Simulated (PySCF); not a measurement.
A GIAO shielding run with PySCF 2.14 (density fitting, non-relativistic, gas phase) on `[H][Ge]([H])([H])[N]=C=O`, CH₃GeNO:

```
{"job": {"kind": "nmr", "xc": "B3LYP", "basis": {"default": "pcSseg-1", "Ge": "pcSseg-2"}, "pop": false}, "charge": 0, "multiplicity": 1}
Ge    -0.003318    -0.000060    -1.088124
N     -0.015649     0.020660     0.725406
C      0.002850     0.003623     1.919363
O      0.017756    -0.009476     3.090135
H      1.463028    -0.002172    -1.540794
H     -0.734504     1.261311    -1.566131
H     -0.730155    -1.273886    -1.539854
```

Hardware: 1 thread of an x86-64 server CPU, shared host.

Task: How large is the calculation?

Result: 56 electrons, 129 basis functions and 643 auxiliary functions.

Task: How long does it take?

Result: 5.9 s of wall time, with 13 SCF cycles and 4 response iterations. Times on a shared host scatter by some tens of per cent.

Task: And these other runs on the same molecule and hardware: GIAO shielding at PBE/pcSseg-1 (pcSseg-2 on Ge); GIAO shielding at PBE0/pcSseg-1 (pcSseg-2 on Ge); spin–spin coupling at PBE/pcJ-1 (pcSseg-1 on Ge)?

Result: PBE/pcSseg-1 (pcSseg-2 on Ge): 129 functions, 9.8 s; PBE0/pcSseg-1 (pcSseg-2 on Ge): 129 functions, 8.5 s; PBE/pcJ-1 (pcSseg-1 on Ge): 152 functions, 12 s.
